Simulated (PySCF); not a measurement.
Si(Me)(OH)2(SH) (CH6O2SSi), SMILES S[Si](O)(C)O. Atoms are numbered in the order given.

```xyz
11

C      1.8553     0.7006    -0.1339
Si     0.0810     0.1919    -0.3066
O     -0.0115    -0.6653    -1.7158
O     -0.9929     1.4522    -0.4258
S     -0.5841    -0.9288     1.4125
H      2.1508     1.3165    -0.9973
H      2.0162     1.2825     0.7855
H      2.5141    -0.1807    -0.1052
H     -0.8853    -0.9926    -1.9510
H     -1.2321     1.9041     0.3881
H      0.5506    -1.6548     1.5088
```

Geometry: PBE0-D3(BJ)/def2-SVP. Other conformers were not sampled.

Level of theory: PBE/def2-TZVP run with PySCF.

Atomic charges (e):

```csv
atom,meta-Löwdin,Löwdin,IAO
C1,-0.64,-0.44,-0.78
Si2,(withheld),-0.33,1.34
O3,(withheld),-0.08,-0.77
O4,(withheld),-0.09,-0.79
S5,-0.35,0.12,-0.37
H6,(withheld),0.14,0.17
H7,(withheld),0.13,0.17
H8,(withheld),0.14,0.17
H9,0.35,0.18,0.37
H10,0.35,0.18,0.37
H11,0.11,0.06,0.11
```

Problem. What belongs in the gaps? (An estimate is asked for; the answer gives what the named calculation found.)

Solution. 
- Si2, meta-Löwdin: 1.21
- O3, meta-Löwdin: -0.73
- O4, meta-Löwdin: -0.74
- H6, meta-Löwdin: 0.14
- H7, meta-Löwdin: 0.14
- H8, meta-Löwdin: 0.14

Problem. Give the Mayer and Wiberg (Löwdin basis) orders of the bonds. (The exact figures need the calculation; the answer reports its results.)

Solution. 
```json
[
 {"bond": "C1–Si2", "Mayer": "0.98", "Wiberg": "1.20"},
 {"bond": "Si2–O3", "Mayer": "1.27", "Wiberg": "1.68"},
 {"bond": "Si2–O4", "Mayer": "1.23", "Wiberg": "1.66"},
 {"bond": "Si2–S5", "Mayer": "1.12", "Wiberg": "1.56"},
 {"bond": "C1–H6", "Mayer": "0.94", "Wiberg": "0.89"},
 {"bond": "C1–H7", "Mayer": "0.94", "Wiberg": "0.90"},
 {"bond": "C1–H8", "Mayer": "0.94", "Wiberg": "0.89"},
 {"bond": "O3–H9", "Mayer": "0.88", "Wiberg": "1.01"},
 {"bond": "O4–H10", "Mayer": "0.88", "Wiberg": "1.02"},
 {"bond": "S5–H11", "Mayer": "0.94", "Wiberg": "1.01"}
]
```
